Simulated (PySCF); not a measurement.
Computed IR spectrum (relative IR intensity) of a molecule C4H7BFN. Geometry optimised at PBE-D3(BJ)/def2-SVP. Other conformers were not sampled. Method: PBE-D3(BJ)/def2-SVP (PySCF 2.14.0). Harmonic, unscaled wavenumbers; measured fundamentals usually lie a few per cent lower.

```tsv
ν (cm⁻¹)	relative intensity
143	2.9
164	6.3
424	5.3
616	4.8
671	4.2
822	6.5
837	27
942	9.0
998	8.5
1028	2.8
1084	4.4
1132	7.5
1200	7.4
1248	21
1290	18
1381	14
1419	3.9
1422	100
1431	12
1585	26
2966	6.0
2977	12
3009	11
3026	2.9
3067	9.5
3074	8.1
3076	3.8
```

**Question.** Which structure fits?
A) NB1C=CC[C@H]1F
B) CNB1C=C[C@@H]1F
C) C=C1CNB1CF
D) CCC1=NCB1F

**Answer.** D, CCC1=NCB1F
